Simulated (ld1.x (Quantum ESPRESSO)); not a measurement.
**Building the ultrasoft potential for Rb (Z = 37) (PBE, fully relativistic).**

```
Element                 : Rb (Z = 37)
Generator               : ld1.x (Quantum ESPRESSO) 7.5
Type                    : ultrasoft
Functional              : PBE
Relativity              : fully relativistic
Frozen core             : [Ar] 3d10
Valence charge          : 9
Reference configuration : 4s2 4p6 4d0 5s0 5p0 (charge +1)
Partial waves           : 4s (bound): rcut 1.90, rcutus 2.20 bohr; 5s (bound, empty): rcut 1.90, rcutus 2.20 bohr; 4p (bound): rcut 2.25, rcutus 2.60 bohr; 5p (bound, empty): rcut 2.25, rcutus 2.60 bohr; 4d (bound, empty): rcut 3.50, rcutus 3.75 bohr; 4d channel at 1.9 Ry: rcut 3.50, rcutus 3.75 bohr
Local potential         : all-electron potential smoothed inside 3.40 bohr (lloc = -1)
Core correction         : none
Augmentation charge     : built from norm-conserving waves at rcut, not smoothed further
```

Open shells are filled in proportion to 2j + 1 (rel_dist='average').

All-electron outer shells of the reference configuration (PBE, scalar-relativistic, ld1.x):

```csv
shell,level (eV),outermost node (bohr),outermost maximum (bohr)
3d,-109.74,–,0.39
4s,-37.63,0.62,1.25
4p,-21.65,0.64,1.42
5s,-6.05,1.77,3.77
4d,-3.74,0.70,2.62
5p,-3.60,2.13,4.78
```

What the tests gave:

```json
{"Configuration tests": "5 of 7 tests not solved or not reliable; not counted: 4s1 4p6 4d0 5s1 5p0 (solver errors, printed error -387 eV)", "Lowest eigenvalue of the overlap operator": "-0.80 (d3/2 channel); it is negative, so in a basis up to 400 Ry S is not positive definite and the file is unfit for use"}
```

A Bessel basis up to 400 Ry misses an occupied level by 0.39 Ry, so cutoffs and ghosts were not judged. Its overlap operator is not positive definite in a basis up to 400 Ry (lowest eigenvalue d3/2 -0.80, d5/2 -0.63), so the file is unfit for use: the generalised eigenproblem breaks down once the basis is large enough, and its test numbers describe a broken file.

Generation and tests took about 8.7 s on one core of a shared server CPU.
